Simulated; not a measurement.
Reactions of CH₈O₃Si₂ (`C[SiH](O)O[SiH2]O`).

Isolated molecules relaxed with PBE0-D4/def2-TZVP; ΔE leaves out vibrations. CCSD(T)/CBS is the MP2 limit (def2-TZVPP, def2-QZVPP) plus CCSD(T) − MP2 in def2-TZVPP, frozen cores. This one scheme is used for every species. DFT in def2-TZVPP. Elements past krypton have def2 core potentials. For Ga, Ge, Te outer-core shells are correlated without core-valence functions, which leaves a few kJ/mol of doubt a bond. Scalar relativity is left out up to krypton. Each species was taken in one conformer, which may not be the lowest.

```
                                                                     reaction  CCSD(T)/CBS(def2) (kJ/mol)
                        `C[SiH](O)O[SiH2]O` + H₂S → `C[SiH](O)S` + `O[SiH2]O`                          62
                                    `C[SiH](O)O[SiH2]O` → `CO[SiH](O)[SiH2]O`                         263
`C[SiH](O)O[SiH2]O` + `[GaH2][GeH3]` → `C[SiH](O)[GaH2]` + `O[SiH2][O][GeH3]`                           ?
                          `C[SiH](O)O[SiH2]O` + H₂ → `C[SiH](O)O[SiH3]` + H₂O                          92
                   `C[SiH](O)O[SiH2]O` + H₂Te → `O[SiH2][TeH]` + `C[SiH](O)O`                          66
```

Task: Fill in the missing values. (An estimate is asked.)

Result: Computed: `C[SiH](O)O[SiH2]O` + `[GaH2][GeH3]` → `C[SiH](O)[GaH2]` + `O[SiH2][O][GeH3]`: +138.5 kJ/mol.

Largest T1 diagnostic: 0.013, for `[GaH2][GeH3]`.

Wall times of runs on species here (2 to 14 atoms): PBE0-D4/def2-TZVPP single point (14 runs), 0.05 to 6.5 s each on 2 to 4 threads, plus one NVIDIA H100 GPU for 3 of the runs; PBE0-D4/def2-TZVP vibrational analysis (11 runs), 0.15 s to 4.6 min each on 2 to 4 threads. They ran on various AMD EPYC, Arm Neoverse and Intel Xeon processors (where recorded). Some hosts and some GPUs were shared, so the times are rough. The program was a development build.
